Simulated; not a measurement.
The numbers below are computed, except where a source is named.
Pd3+, configuration [Kr] 4d7.

Level of theory: Dirac Kohn-Sham, PBEsol, spin-unpolarised, spherical densities, finite nucleus; open shells fill j = l - 1/2 first; Fermi nuclear charge, rms radius 4.5318 fm (a radial shooting solver on a logarithmic mesh with Libxc functionals).

Energy parts (hartree):
| part | energy |
|---|---|
| total | -5042.04626 |
| kinetic | 5266.07811 |
| electron-nucleus | -12160.55752 |
| Hartree | 1992.82645 |
| exchange-correlation | -140.39330 |

Orbitals (lengths in bohr, moments of r in powers of bohr; <r^-3> diverges for s and p1/2):
| orbital | occ. | eigenvalue (hartree) | <r^-3> | <r^4> |
|---|---|---|---|---|
| 1s1/2 | 2 | -888.5705 | - | 4.890e-06 |
| 2s1/2 | 2 | -131.0211 | - | 0.0008749 |
| 2p1/2 | 2 | -121.6628 | - | 0.0005717 |
| 2p3/2 | 4 | -115.8104 | 3250 | 0.0006550 |
| 3s1/2 | 2 | -24.86295 | - | 0.04172 |
| 3p1/2 | 2 | -21.16936 | - | 0.04163 |
| 3p3/2 | 4 | -20.14885 | 575.8 | 0.04644 |
| 3d3/2 | 4 | -13.60305 | 87.73 | 0.04303 |
| 3d5/2 | 6 | -13.39944 | 82.81 | 0.04455 |
| 4s1/2 | 2 | -4.62354 | - | 1.485 |
| 4p1/2 | 2 | -3.46985 | - | 2.069 |
| 4p3/2 | 4 | -3.30056 | 95.58 | 2.320 |
| 4d3/2 | 4 | -1.53979 | 9.371 | 7.037 |
| 4d5/2 | 3 | -1.51859 | 8.776 | 7.323 |

The highest occupied level is 4d5/2 at -41.323 eV. For comparison, the ionisation energy in NIST's Atomic Spectra Database is 46 eV (theoretical). In exact Kohn-Sham theory the highest level is minus the ionisation energy, but local and semilocal functionals leave it too shallow, through self-interaction and a potential that decays too fast; potentials with the right tail come closer. Summed over all electrons, <r^2> = 26.23 bohr^2, which gives a Langevin (diamagnetic) susceptibility term of -20.8 x 10^-6 cm^3/mol. The density falls to 0.001 e/bohr^3 at r = 3.12 bohr.

Beside tabulated values, note that spin-unpolarised runs miss the spin-polarisation part of the exchange energy of open shells.

The calculation behind this took 0.16 s (wall time) on one thread (processor not recorded).
